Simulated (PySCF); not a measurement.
Job file and geometry (Å, from GFN2-xTB) of an NMR shielding run on `CCC(CC)[Se]C`, C₆H₁₄Se, GIAO PBE0/pcSseg-1 NMR shielding, non-relativistic, gas phase in PySCF 2.14.0, density-fitted response routines; density fitting, a coarse starting grid and PySCF grid level 2 are the driver's defaults:

```
$ OMP_NUM_THREADS=1 python probes_run.py task.json out

{"job": {"kind": "nmr", "xc": "PBE0", "basis": "pcSseg-1"}, "charge": 0, "multiplicity": 1}
C     -1.133495    -2.020527     0.065176
C     -0.392090    -1.095408    -0.889912
C     -0.015667     0.251208    -0.278634
C     -1.215270     1.032439     0.246738
C     -0.882505     2.493508     0.517435
Se     1.325447     0.032334     1.191603
C      2.844943    -0.523267     0.099771
H     -2.116698    -1.626701     0.308481
H     -0.568073    -2.135029     0.988644
H     -1.258802    -3.002832    -0.384138
H     -1.013554    -0.904198    -1.770237
H      0.516563    -1.593700    -1.238156
H      0.509015     0.849638    -1.033516
H     -2.016643     0.972910    -0.495464
H     -1.576033     0.568286     1.167941
H     -0.561550     2.990584    -0.395988
H     -1.751792     3.015980     0.909381
H     -0.079963     2.565972     1.249858
H      2.941873     0.156120    -0.743849
H      2.705048    -1.545591    -0.242632
H      3.730323    -0.464782     0.727026
```

Question: Write the output of this run.

Answer: 
```
coarse grid: 73024 points
cycle   1  E = -2637.7000393646  dE = -6.043e-01  |g| = 7.652e-01  |ddm| = 3.972e+00
cycle   2  E = -2637.6984651170  dE =  1.574e-03  |g| = 5.762e-01  |ddm| = 7.548e-01
cycle   3  E = -2637.7518542438  dE = -5.339e-02  |g| = 1.317e-01  |ddm| = 4.955e-01
cycle   4  E = -2637.7558535335  dE = -3.999e-03  |g| = 3.716e-02  |ddm| = 1.675e-01
cycle   5  E = -2637.7562239070  dE = -3.704e-04  |g| = 1.077e-02  |ddm| = 4.844e-02
cycle   6  E = -2637.7562496632  dE = -2.576e-05  |g| = 1.479e-03  |ddm| = 9.168e-03
cycle   7  E = -2637.7562501061  dE = -4.428e-07  |g| = 7.733e-04  |ddm| = 2.371e-03
final grid: 155536 points
cycle   8  E = -2637.7563601391  dE =  3.215e-08  |g| = 1.120e-03  |ddm| = 3.058e-03
cycle   9  E = -2637.7563597598  dE =  3.793e-07  |g| = 1.638e-03  |ddm| = 2.553e-03
cycle  10  E = -2637.7563604620  dE = -7.022e-07  |g| = 9.551e-05  |ddm| = 1.525e-03
cycle  11  E = -2637.7563604642  dE = -2.160e-09  |g| = 1.349e-05  |ddm| = 9.910e-05
cycle  12  E = -2637.7563604642  dE = -4.638e-11  |g| = 6.073e-06  |ddm| = 1.763e-05
converged SCF energy = -2637.7563604642

GIAO shielding tensors (ppm)
atom      isotropic    diamagn.    paramagn.     s11        s22        s33       span
  0 C      177.452     247.995     -70.543    170.456    175.458    186.444     15.988
  1 C      156.389     247.704     -91.315    143.284    155.748    170.133     26.849
  2 C      124.465     249.731    -125.266    104.969    126.330    142.095     37.126
  3 C      157.013     248.131     -91.118    140.957    157.289    172.794     31.837
  4 C      170.126     245.690     -75.564    157.518    165.892    186.966     29.447
  5 Se    1703.263    3000.977   -1297.714   1398.396   1510.398   2200.996    802.599
  6 C      172.858     248.869     -76.011    153.979    173.370    191.226     37.247
  7 H       30.967      30.769       0.198     25.596     30.030     37.275     11.679
  8 H       29.772      31.023      -1.251     23.402     32.133     33.781     10.379
  9 H       30.892      28.766       2.126     26.129     27.477     39.071     12.943
 10 H       30.113      32.010      -1.897     25.054     28.304     36.981     11.927
 11 H       29.941      33.142      -3.201     24.304     30.177     35.342     11.038
 12 H       28.888      35.137      -6.248     25.646     27.397     33.622      7.976
 13 H       30.310      32.088      -1.777     24.072     30.277     36.583     12.511
 14 H       30.312      32.627      -2.315     25.631     30.845     34.461      8.829
 15 H       30.829      29.706       1.124     26.609     28.397     37.482     10.873
 16 H       30.559      27.828       2.731     25.585     27.446     38.646     13.062
 17 H       29.917      30.179      -0.262     23.320     32.376     34.055     10.735
 18 H       30.027      30.894      -0.867     23.980     27.456     38.644     14.664
 19 H       29.377      30.764      -1.388     22.592     27.946     37.591     14.999
 20 H       29.972      28.844       1.128     23.898     26.400     39.617     15.718
```

Relativistic effects, spin–orbit coupling among them, are left out; they matter for Se and for the light atoms bonded to it.

Size and cost of the density-fitted run: 213 basis functions, 85 s wall time on 1 thread of an Arm Neoverse N1, shared host; peak memory 1 GiB.
